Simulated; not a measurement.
Consider the redistribution: `[CH3][Ta](=[O])([F])[F]` + `OCC[SiH2]S` → `[O]=[Ta]([OH])([F])[F]` + `CCC[SiH2]S`.

Program: an electronic-structure code. Geometries: PBE0-D4/def2-TZVP. ΔE: electronic, gas phase. CCSD(T)/CBS adds triple-zeta CCSD(T) − MP2 to the extrapolated MP2 energy (def2 sets, frozen cores). DFT in def2-TZVPP. Elements past krypton have def2 core potentials. For Ta outer-core shells are correlated without core-valence functions, which leaves a few kJ/mol of doubt a bond. Each species was taken in one conformer, which may not be the lowest.

```tsv
level	ΔE (kJ/mol)
PBE0	-181.3
HF/def2-TZVPP	-190.6
HF/def2-QZVPP	-190.7
MP2/CBS(def2)	-190.3
```

(1) What does CCSD(T)/CBS give? (Estimate.)

Largest T1 diagnostic among the species: 0.020.

Results:

(1) The program gave: -183.8 kJ/mol. The listed levels differ from it by 2.5, -6.8, -6.9, -6.5 kJ/mol.

CCSD(T)/CBS has its own doubt, a few kJ/mol and more with outer-core shells, so smaller differences from it don't rank the levels.

Wall times of runs on species here: PBE0-D4/def2-TZVP vibrational analysis (2 runs), 14 to 34 s each. They ran on 2 to 4 threads of AMD EPYC 7R13 (where recorded), plus one NVIDIA H100 GPU for one of the runs. Some shared hosts and GPUs; development build.
